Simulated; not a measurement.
Input:

Input:
```yaml
crystal:
  periodic: [false, false, false]
  atoms:
    - {symbol: Cu, position_ang: [-0.00000000, -0.00000000, -1.58419516]}
    - {symbol: I, position_ang: [0.00000000, 0.00000000, 0.86682377]}
basis:
  gaussian:
    orbitals: def2-TZVPD
hamiltonian:
  xc: {name: PBE}
total_charge: 1
magnetization: {spin_polarized: true, initial_magnetization: 1}
output: {forces: true}
```

**Question.** Predict the final energy.

**Answer.** -1937.69181 Eh (PBE/def2-TZVPD). The basis has 107 functions.

The spin state was set by rule; other spins were not relaxed.
